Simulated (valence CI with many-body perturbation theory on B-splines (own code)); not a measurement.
## E1 transitions of Cn IX

Method: configuration interaction combined with many-body perturbation theory (CI+MBPT): four valence electrons over a frozen Dirac-Fock core [Rn] 5f14, radial functions for each j: 7 s, 7 p, 8 d, 6 f, 4 g, 1 h, with the one-electron correlation potential Σ1, the two-electron term Σ2, the three-electron term Σ3, Breit, model QED; selected CI, second order for the rest, scaled by the run's own slope (own B-spline code, finite nucleus).

No measured spectrum was set against this ion. As an estimate, terms of the open shell hold to 2 to 4 % of their energy, and close levels can change places; different configurations can be misplaced against each other by 1,000 to 8,000 cm⁻¹. The list stops below the first excitations out of the core. The start configuration was taken from a lighter ion of the sequence.

Lines 151 to 200 of 503 in falling wavelength, among levels below 37.873 eV, chosen from the strongest by gf and those to the six lowest levels. Wavelengths and rates use the calculated energies, so an error of 2000 cm⁻¹ moves a line at 1070 Å by 2.1 % and its rate by three times that or more. Electric multipoles are in the length gauge, E1 and E2 with the static RPA response of the core. Weak lines are less certain than strong ones. Lines between different terms over intervals too small for the method are left out, as are lines whose strength nearly cancels. The highest levels of a list are the least certain.

Levels are named by their leading jj configuration (3d3/2^4 stands for four electrons in 3d with j = 3/2), which in mixed levels can hold well under half, so a name can repeat and another be missing. Letters in brackets count levels of one name in rising energy.

```
λ vac (Å)                          Upper                       Lower   A (s⁻¹)  S (a.u.)
     1070  (6d3/2^2 6d5/2 7p1/2) J=3 [b]  (6d3/2^2 6d5/2 7s) J=3 [c]  5.86e+06  2.48e-02
     1067  (6d3/2^2 6d5/2 7p1/2) J=2 [a]               (6d5/2^4) J=2  1.30e+06  3.89e-03
     1065  (6d3/2^2 6d5/2 7p1/2) J=3 [a]               (6d5/2^4) J=2  6.51e+07  2.72e-01
     1061      (6d3/2 6d5/2^2 7p1/2) J=4  (6d3/2 6d5/2^2 7s) J=4 [b]  2.44e+07  1.29e-01
     1058      (6d3/2 6d5/2^2 7p1/2) J=3  (6d3/2 6d5/2^2 7s) J=4 [b]  3.41e+07  1.39e-01
     1052  (6d3/2^2 6d5/2 7p1/2) J=4 [a]  (6d3/2^2 6d5/2 7s) J=4 [b]  1.16e+05  6.01e-04
     1052  (6d3/2^2 6d5/2 7p1/2) J=1 [a]  (6d3/2^2 6d5/2 7s) J=2 [b]  1.58e+08  2.73e-01
     1047      (6d3/2 6d5/2^2 7p1/2) J=0  (6d3/2 6d5/2^2 7s) J=1 [b]  1.68e+08  9.53e-02
     1040  (6d3/2^2 6d5/2 7p1/2) J=4 [a]  (6d3/2^2 6d5/2 7s) J=3 [b]  4.42e+08  2.21e+00
     1035  (6d3/2^2 6d5/2 7p1/2) J=2 [c]  (6d3/2^2 6d5/2 7s) J=2 [c]  2.84e+08  7.77e-01
     1034      (6d3/2^2 6d5/2 7p1/2) J=5  (6d3/2^2 6d5/2 7s) J=4 [b]  4.89e+08  2.94e+00
     1033  (6d3/2^2 6d5/2 7p1/2) J=2 [b]  (6d3/2^2 6d5/2 7s) J=1 [b]  1.67e+08  4.54e-01
     1032  (6d3/2^2 6d5/2 7p1/2) J=4 [b]  (6d3/2^2 6d5/2 7s) J=3 [c]  8.93e+05  4.36e-03
     1025            (6d3/2^3 7p1/2) J=2            (6d3/2^3 7s) J=2  5.02e+08  1.34e+00
     1025  (6d3/2^2 6d5/2 7p1/2) J=3 [a]  (6d3/2^2 6d5/2 7s) J=4 [a]  6.12e+07  2.28e-01
     1023            (6d3/2^3 7p1/2) J=1     (6d3/2 6d5/2^3) J=1 [b]  6.00e+05  9.50e-04
     1019  (6d3/2^2 6d5/2 7p1/2) J=1 [a]               (6d5/2^4) J=2  1.67e+08  2.62e-01
     1015  (6d3/2^2 6d5/2 7p1/2) J=3 [c]  (6d3/2 6d5/2^2 7s) J=4 [a]  1.06e+07  3.84e-02
     1014  (6d3/2^2 6d5/2 7p1/2) J=3 [c]  (6d3/2^2 6d5/2 7s) J=2 [c]  5.15e+08  1.85e+00
     1013      (6d3/2 6d5/2^2 7p1/2) J=3  (6d3/2 6d5/2^2 7s) J=2 [a]  2.49e+06  8.94e-03
     1012  (6d3/2^2 6d5/2 7p1/2) J=2 [b]  (6d3/2^2 6d5/2 7s) J=3 [b]  3.63e+07  9.29e-02
     1007      (6d3/2 6d5/2^2 7p1/2) J=5  (6d3/2 6d5/2^2 7s) J=4 [b]  5.55e+08  3.08e+00
     1006  (6d3/2^2 6d5/2 7p1/2) J=2 [a]  (6d3/2^2 6d5/2 7s) J=1 [a]  1.03e+08  2.57e-01
    999.1      (6d3/2 6d5/2^2 7p1/2) J=5      (6d3/2 6d5/2^2 7s) J=6  7.53e+07  4.08e-01
    992.7      (6d3/2 6d5/2^2 7p1/2) J=4  (6d3/2 6d5/2^2 7s) J=3 [a]  4.36e+08  1.89e+00
    989.9      (6d3/2 6d5/2^2 7p1/2) J=3  (6d3/2 6d5/2^2 7s) J=3 [a]  3.11e+08  1.04e+00
    985.8  (6d3/2^2 6d5/2 7p1/2) J=1 [b]      (6d3/2^2 6d5/2 7s) J=0  2.49e+08  3.53e-01
    983.4  (6d3/2^2 6d5/2 7p1/2) J=2 [b]  (6d3/2^2 6d5/2 7s) J=2 [b]  2.16e+08  5.06e-01
    979.3  (6d3/2^2 6d5/2 7p1/2) J=4 [a]      (6d3/2^2 6d5/2 7s) J=5  1.59e+08  6.61e-01
    979.3  (6d3/2^2 6d5/2 7p1/2) J=3 [b]  (6d3/2^2 6d5/2 7s) J=4 [b]  1.89e+08  6.13e-01
    976.0  (6d3/2^2 6d5/2 7p1/2) J=3 [a]               (6d5/2^4) J=4  1.90e+06  6.12e-03
    971.2            (6d3/2^3 7p1/2) J=2     (6d3/2 6d5/2^3) J=2 [a]  8.37e+05  1.89e-03
    968.6  (6d3/2^2 6d5/2 7p1/2) J=3 [b]  (6d3/2^2 6d5/2 7s) J=3 [b]  3.64e+08  1.14e+00
    964.7            (6d3/2^3 7p1/2) J=2            (6d3/2^3 7s) J=1  7.65e+08  1.70e+00
    963.8      (6d3/2^2 6d5/2 7p1/2) J=5      (6d3/2^2 6d5/2 7s) J=5  6.45e+08  3.14e+00
    963.7  (6d3/2^2 6d5/2 7p1/2) J=1 [a]  (6d3/2^2 6d5/2 7s) J=1 [a]  4.82e+08  6.38e-01
    962.3  (6d3/2^2 6d5/2 7p1/2) J=1 [b]  (6d3/2^2 6d5/2 7s) J=1 [b]  4.28e+08  5.64e-01
    960.2  (6d3/2^2 6d5/2 7p1/2) J=2 [a]  (6d3/2^2 6d5/2 7s) J=2 [a]  4.63e+08  1.01e+00
    959.1  (6d3/2^2 6d5/2 7p1/2) J=3 [a]  (6d3/2^2 6d5/2 7s) J=2 [a]  3.47e+08  1.06e+00
    955.0  (6d3/2^2 6d5/2 7p1/2) J=2 [b]               (6d5/2^4) J=2  1.90e+08  4.09e-01
    951.1      (6d3/2 6d5/2^2 7p1/2) J=0  (6d3/2 6d5/2^2 7s) J=1 [a]  1.25e+09  5.29e-01
    947.4  (6d3/2^2 6d5/2 7p1/2) J=4 [b]  (6d3/2^2 6d5/2 7s) J=4 [b]  4.75e+08  1.79e+00
    945.8  (6d3/2^2 6d5/2 7p1/2) J=4 [a]  (6d3/2^2 6d5/2 7s) J=4 [a]  6.46e+08  2.43e+00
    943.7      (6d3/2^2 6d5/2 7p1/2) J=0  (6d3/2^2 6d5/2 7s) J=1 [a]  9.54e+08  3.96e-01
    942.5  (6d3/2^2 6d5/2 7p1/2) J=3 [b]  (6d3/2^2 6d5/2 7s) J=2 [b]  1.53e+07  4.44e-02
    940.6      (6d3/2 6d5/2^2 7p1/2) J=4  (6d3/2 6d5/2^2 7s) J=5 [a]  2.97e+08  1.10e+00
    940.5            (6d3/2^3 7p1/2) J=1            (6d3/2^3 7s) J=2  1.21e+09  1.49e+00
    937.4  (6d3/2^2 6d5/2 7p1/2) J=4 [b]  (6d3/2^2 6d5/2 7s) J=3 [b]  1.15e+08  4.20e-01
    932.6  (6d3/2^2 6d5/2 7p1/2) J=2 [a]  (6d3/2^2 6d5/2 7s) J=3 [a]  7.16e+08  1.43e+00
    931.5  (6d3/2^2 6d5/2 7p1/2) J=3 [a]  (6d3/2^2 6d5/2 7s) J=3 [a]  7.21e+08  2.01e+00
```

Run time: the run behind this took 3.5 min on one thread of Intel Xeon at 2.3 GHz. The host was shared, so the time is rough.
